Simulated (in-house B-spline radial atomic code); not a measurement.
Whole-atom quantities along the 100-electron series, configuration [Rn] 5f14. Breit and QED terms are first order and not part of the total energy; the density at the nucleus is averaged over the nuclear charge. Computed with an all-electron radial atomic-structure program (B-spline basis): Dirac-Hartree-Fock, average of the configuration, finite nuclei.

For ions that NIST doesn't list, the configuration is carried over from the isoelectronic series.

```
  ion    Z  E/Z² (Eh)  Σ<r²> (bohr²)  n(0)/Z³ (bohr⁻³)  Lamb diamagnetic shielding (ppm)  repulsion over attraction  Breit energy (eV)  vacuum polarisation (eV)  Dirac less non-relativistic energy (Eh)
 No2+  102    -3.5313         50.673             11.66                           16988.5                    0.13219            1458.29                   -410.29                                 -3951.17
 Lr3+  103          ?              ?                 ?                                 ?                          ?                  ?                         ?                                        ?
 Rf4+  104          ?              ?                 ?                                 ?                          ?                  ?                         ?                                        ?
 Db5+  105    -3.6003         39.448            13.726                           17998.3                    0.12857            1628.89                   -497.74                                 -4572.63
 Sg6+  106          ?              ?                 ?                                 ?                          ?                  ?                         ?                                        ?
 Bh7+  107    -3.6475         34.551            15.407                             18710                    0.12596            1752.37                   -567.19                                  -5035.9
 Hs8+  108    -3.6715         32.531            16.371                           19079.2                     0.1246            1817.29                   -605.94                                  -5283.8
 Mt9+  109    -3.6956         30.726             17.26                           19455.8                    0.12323            1884.26                   -646.72                                 -5541.73
Ds10+  110    -3.7201         29.098            18.259                           19842.9                    0.12184            1953.57                   -690.75                                 -5811.85
Rg11+  111     -3.745         27.622            19.422                           20241.8                    0.12041             2025.4                    -738.6                                 -6095.21
```

(1) Fill in the row of Lr3+.

(2) Fill in the row of Rf4+.

(3) Fill in the row of Sg6+.

(4) With what power of Z does the column «Breit energy (eV)» change over this range?

Answers

(1) E/Z² (Eh): -3.5541; Σ<r²> (bohr²): 46.133; n(0)/Z³ (bohr⁻³): 12.262; Lamb diamagnetic shielding (ppm): 17317.7; repulsion over attraction: 0.13104; Breit energy (eV): 1513.26; vacuum polarisation (eV): -437.29; Dirac less non-relativistic energy (Eh): -4148.86.

(2) E/Z² (Eh): -3.5771; Σ<r²> (bohr²): 42.493; n(0)/Z³ (bohr⁻³): 12.969; Lamb diamagnetic shielding (ppm): 17654.4; repulsion over attraction: 0.12983; Breit energy (eV): 1570.13; vacuum polarisation (eV): -466.48; Dirac less non-relativistic energy (Eh): -4356.03.

(3) E/Z² (Eh): -3.6238; Σ<r²> (bohr²): 36.834; n(0)/Z³ (bohr⁻³): 14.537; Lamb diamagnetic shielding (ppm): 18350; repulsion over attraction: 0.12728; Breit energy (eV): 1689.61; vacuum polarisation (eV): -531.25; Dirac less non-relativistic energy (Eh): -4799.1.

(4) A fit of the logarithm of its size against log Z from Z = 102 to 111 has slope 3.88.

Timing: 20 timed runs behind this took 0.09 to 2.4 s of wall time each (median 0.76 s), on one thread (processor not recorded).
